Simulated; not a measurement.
Consider the ligand exchange at the Al–C bond: `[CH3][Al]([CH3])[CH2]F` + HCl → `[CH3][Al]([CH3])[Cl]` + `CF`.

Isolated molecules relaxed with PBE0-D4/def2-TZVP; ΔE leaves out vibrations. CCSD(T)/CBS adds triple-zeta CCSD(T) − MP2 to the extrapolated MP2 energy (def2 sets, frozen cores). This one scheme is used for every species. Each species was taken in one conformer, which may not be the lowest.

```json
{"species": "`[CH3][Al]([CH3])[CH2]F`", "CCSD(T)/CBS(def2) energy (Eh)": "-460.78038"}
{"species": "HCl", "CCSD(T)/CBS(def2) energy (Eh)": "-460.38127"}
{"species": "`[CH3][Al]([CH3])[Cl]`", "CCSD(T)/CBS(def2) energy (Eh)": "-781.60331"}
{"species": "`CF`", "CCSD(T)/CBS(def2) energy (Eh)": "-139.63461"}
```

Work out ΔE.

ΔE = (-781.60331) + (-139.63461) − (-460.78038) − (-460.38127) = -0.07627 Eh = -200.2 kJ/mol.

Largest T1 diagnostic among the species: 0.010.

Leaving LDA and LC-ωPBE aside and taking each functional with its dispersion term where it has one, the values, not all of them listed here, spread over 18.0 kJ/mol, from BHLYP-D4 to revPBE-D4. LDA lies +4.2 kJ/mol from PBE without D4. From PBE to PBE0 (25 % exact exchange), in def2-TZVPP and without D4, ΔE moves by −7.8 kJ/mol. At CCSD(T), def2-SVP lies −6.4 kJ/mol from the extrapolated value and def2-TZVPP +1.2 kJ/mol.

Wall times of runs on species here (2 to 13 atoms): revPBE-D4/def2-TZVPP single point (4 runs), 0.2 to 3.1 s each; PBE0-D4/def2-TZVP vibrational analysis (4 runs), 1.5 s to 3.2 min each. They ran on 2 to 4 threads of Arm Neoverse V2 (where recorded). Some hosts were shared with other jobs. The program was a development build.
